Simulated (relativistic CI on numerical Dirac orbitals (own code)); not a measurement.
**Calculated levels, Fm²⁺**

Calculated at this level of theory: Dirac-Coulomb-Breit CI, separate exchange-only KLI orbitals for each configuration, QED by a radiative potential, valence Slater integrals scaled by 0.8 (own radial code, finite nucleus).

CI space (outside the closed core [Rn]): 5f12.

The lowest level is 5f12 3H_6, with 97 % of that term; Hund's rules for 5f12 give 3H with J = 6, in agreement.

```tsv
No.	Configuration	Term	J	E (cm⁻¹)	%	Landé g
1	5f12	3H	6	0.0	97	1.161
2	5f12	3F	4	3178.8	60	1.140
3	5f12	1D	2	12409.1	47	0.938
4	5f12	3H	5	13083.2	100	1.032
5	5f12	3H	4	16450.7	36	1.014
6	5f12	3F	3	17375.5	100	1.083
7	5f12	3P	2	26515.4	55	1.132
8	5f12	3P	0	27646.1	79	
9	5f12	3H	4	29085.6	60	0.893
10	5f12	1I	6	30229.4	97	1.004
11	5f12	3P	1	33013.1	100	1.500
12	5f12	1D	2	39799.0	49	1.093
13	5f12	1S	0	64030.1	79
```

Energies count from the lowest computed level.

The mean weight of the leading LS term, summed over parents, in these 13 levels is 74 %, and that of the leading jj configuration (from the same eigenvectors) 92 %, so jj coupling describes them better and the LS labels are nominal.

One configuration and one scale for all Slater integrals: terms of lower spin can come out thousands of cm⁻¹ low, and their order can be wrong.

LS names give the leading component of a level, which can be under half, so a name can repeat, a term be missing and a line seem to break the LS rules.

Timing: the run behind this needed 0.45 s on one thread (processor not recorded).
